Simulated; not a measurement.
Values are calculated unless marked as measured or tabulated.
Cn, configuration [Rn] 5f14 6d10 7s2 (a chosen configuration; the ground configuration is not known).

Level of theory: scalar-relativistic Kohn-Sham, PBE, spin-polarised, spherical densities, finite nucleus; Fermi nuclear charge, rms radius 6.07 fm (estimated from 0.836 A^(1/3) + 0.57 fm) (a radial shooting solver on a logarithmic mesh with Libxc functionals).

Energy parts (eV):
total: -1276460.92
kinetic: 1689040.38
electron-nucleus: -3401902.01
Hartree: 454977.75
exchange-correlation: -18577.04

Orbitals (lengths in bohr, moments of r in powers of bohr):
| orbital | occ. | eigenvalue (eV) | <r^2> |
|---|---|---|---|
| 1s | 2 | -192146.8 | 0.0001407 |
| 2s | 2 | -39109.15 | 0.002044 |
| 2p | 6 | -29387.67 | 0.002131 |
| 3s | 2 | -10474.38 | 0.01331 |
| 3p | 6 | -7880.917 | 0.01600 |
| 3d | 10 | -6304.534 | 0.01369 |
| 4s | 2 | -2984.879 | 0.05948 |
| 4p | 6 | -2145.792 | 0.07541 |
| 4d | 10 | -1546.063 | 0.08139 |
| 4f | 14 | -989.2375 | 0.07360 |
| 5s | 2 | -768.8432 | 0.2296 |
| 5p | 6 | -489.9152 | 0.3087 |
| 5d | 10 | -271.8617 | 0.3968 |
| 6s | 2 | -135.6070 | 0.9576 |
| 5f | 14 | -72.5490 | 0.5852 |
| 6p | 6 | -61.1405 | 1.525 |
| 7s | 2 | -9.2657 | 6.890 |
| 6d | 10 | -8.0898 | 3.611 |

The highest occupied level is 6d at -8.090 eV. The electron density at the nucleus is 4.054e+07 e/bohr^3 (large components only).

Run time: the calculation behind this took 0.59 s (wall time) on one thread (processor not recorded).
